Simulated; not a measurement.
Species: Am57+. Configuration: [Kr] 4d2 (the NIST ground configuration).

Method: Dirac Kohn-Sham, BLYP, spin-unpolarised, spherical densities, finite nucleus; open shells are shared between the two j in proportion to 2j + 1; Fermi nuclear charge, rms radius 5.9048 fm; computed with a radial shooting solver on a logarithmic mesh with Libxc functionals.

Energy parts (eV):
part                       energy
total                  -760444.04
kinetic                 962809.17
electron-nucleus      -1852303.50
Hartree                 139350.69
exchange-correlation    -10300.40

Orbitals (lengths in bohr, moments of r in powers of bohr):
orbital  occ.  eigenvalue (eV)      <r^2>  small-component weight
1s1/2       2        -128300.9  0.0002391                1.37e-01
2s1/2       2        -26854.09   0.003496                3.26e-02
2p1/2       2        -26070.45   0.002387                3.28e-02
2p3/2       4        -21569.08   0.003542                2.74e-02
3s1/2       2        -9116.795    0.02211                1.15e-02
3p1/2       2        -8764.301    0.01972                1.15e-02
3p3/2       4        -7686.138    0.02535                9.95e-03
3d3/2       4        -7140.242    0.01882                9.78e-03
3d5/2       6        -6923.032    0.02029                9.41e-03
4s1/2       2        -4286.182    0.08771                5.11e-03
4p1/2       2        -4127.938    0.08513                5.04e-03
4p3/2       4        -3767.614     0.1021                4.53e-03
4d3/2     0.8        -3527.489    0.09405                4.36e-03
4d5/2     1.2        -3454.369    0.09858                4.24e-03
4f5/2       0        -3179.163    0.07844                3.90e-03
4f7/2       0        -3155.715    0.08020                3.85e-03
5s1/2       0        -2480.445     0.2555                2.76e-03
5p1/2       0        -2403.453     0.2558                2.72e-03
5p3/2       0        -2246.339     0.2956                2.49e-03
5d3/2       0        -2129.584     0.2912                2.40e-03
5d5/2       0        -2096.966     0.3018                2.34e-03

The highest occupied level is 4d5/2 at -3454.4 eV. The electron density at the nucleus is 7.889e+06 e/bohr^3.

Time and hardware: the calculation behind this took 0.11 s on one thread (processor not recorded).
